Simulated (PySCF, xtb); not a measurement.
thiolane (C4H8S), SMILES C1CCSC1.

GFN2-xTB in xtb at its own geometry gives an orbital gap of 3.91 eV and a dipole moment of 2.88 D.

Geometry optimised at B3LYP-D3(BJ)/def2-SVP. Other conformers were not sampled.

**Question.** What does PBE/def2-TZVP run with PySCF give? (An estimate is asked for; the answer gives what the named calculation found.)

**Answer.** gap 4.77 eV (levels -4.90 and -0.12 eV), dipole 2.06 D.
